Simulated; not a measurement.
Isolated molecules relaxed with PBE0-D4/def2-TZVP; ΔE leaves out vibrations. CCSD(T)/CBS is the MP2 limit (def2-TZVPP, def2-QZVPP) plus CCSD(T) − MP2 in def2-TZVPP, frozen cores. DFT in def2-TZVPP. B3LYP here is the variant with VWN-RPA as its local correlation; programs differ in this. For Ge outer-core shells are correlated without core-valence functions, which leaves a few kJ/mol of doubt a bond. Scalar relativity is left out up to krypton. One conformer a species, not always the lowest.

Reaction (ligand exchange at a B–C bond): `BC1(C)C=N1` + `O[CH2][GeH3]` → `BO[CH2][GeH3]` + `CC1C=N1`

Question: Is it downhill or uphill in electronic energy at CCSD(T)/CBS, and by how much? (Estimate.)

Answer: the program gave: Downhill: ΔE = -132.9 kJ/mol.

Question: What do these levels give: ωB97X-V, B2PLYP, B3LYP, HF/def2-TZVPP, MP2/def2-TZVPP, CCSD/CBS(def2)? (Estimate.)

Answer: the program gave: ωB97X-V -136.4, B2PLYP -137.2, B3LYP -138.1, HF/def2-TZVPP -144.4, MP2/def2-TZVPP -132.8, CCSD/CBS(def2) -134.7 kJ/mol.

Largest T1 diagnostic among the species: 0.013.

In def2-TZVPP, CCSD(T) changes the Hartree–Fock value by +8.9 kJ/mol (the triples alone add +1.9 kJ/mol) and MP2 changes it by +11.6 kJ/mol.

Wall-clock times of runs on species here (9 to 11 atoms): PBE0-D4/def2-TZVPP single point (4 runs), 1.2 to 3.4 s each; CCSD(T)/def2-TZVPP single point (4 runs), 31 s to 8.7 min each. They ran on 2 to 4 threads of various AMD EPYC and Arm Neoverse processors. The hosts were shared, so the times are rough. The program was a development build.
